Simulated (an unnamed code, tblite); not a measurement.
Species of one formula, C10H10Cl4HfN2 (singlet), each relaxed with r2SCAN-D4/def2-SVP in the unnamed code.

In the def2 sets Hf takes a core potential; there is no spin–orbit coupling. The xTB rows come from tblite. B3LYP takes the VWN-RPA correlation. Single mean-field runs in def2-TZVP are fitted with def2-universal-jkfit.

Run but left out: HF/def2-SVP, HF/def2-TZVP, MP2/def2-SVP, MP2/def2-TZVP, CCSD/def2-SVP, CCSD(T)/def2-SVP (A: restricted singlet, unstable towards broken spin symmetry).

A: The restricted singlet is unstable towards broken spin symmetry in Hartree–Fock (as tested in another run); at PBE-D4/def2-SVP, PBE-D4/def2-TZVP, r2SCAN-D4/def2-TZVP, B3LYP-D4/def2-TZVP and others this wasn't settled. B: The restricted singlet is unstable towards broken spin symmetry in Hartree–Fock (as tested in another run); at PBE-D4/def2-SVP, PBE-D4/def2-TZVP, r2SCAN-D4/def2-TZVP, B3LYP-D4/def2-TZVP and others this wasn't settled.

Other spin states weren't relaxed.

A: trans-Hf(py)2Cl4 (C10H10Cl4HfN2)

B: cis-Hf(py)2Cl4 (C₁₀H₁₀Cl₄HfN₂)

Estimate which lies lowest at each level, and how far above it the others are (kcal/mol).


```json
{"level": "GFN1-xTB", "A": "0.0", "B": "0.7"}
{"level": "GFN2-xTB", "A": "0.0", "B": "6.0"}
{"level": "PBE-D4/def2-SVP", "A": "2.5", "B": "0.0"}
{"level": "PBE-D4/def2-TZVP", "A": "2.0", "B": "0.0"}
{"level": "r2SCAN-D4/def2-TZVP", "A": "1.7", "B": "0.0"}
{"level": "B3LYP-D4/def2-TZVP", "A": "1.4", "B": "0.0"}
{"level": "PBE0-D4/def2-SVP", "A": "2.2", "B": "0.0"}
{"level": "PBE0-D4/def2-TZVP", "A": "1.5", "B": "0.0"}
```
Point groups (tolerance 0.1 Å): A not assigned, B not assigned. A and B have the same bonds, so they are conformers or stereoisomers.

Timing (inputs of 27 atoms), wall time on AMD EPYC 7R13: PBE-D4/def2-TZVP single point in the unnamed code (2 runs), 5.5 to 6 s each on one NVIDIA H100 GPU, with 2 threads. Each time covers all that its run computed. The hosts and some GPUs were shared, and the unnamed code was a development build.
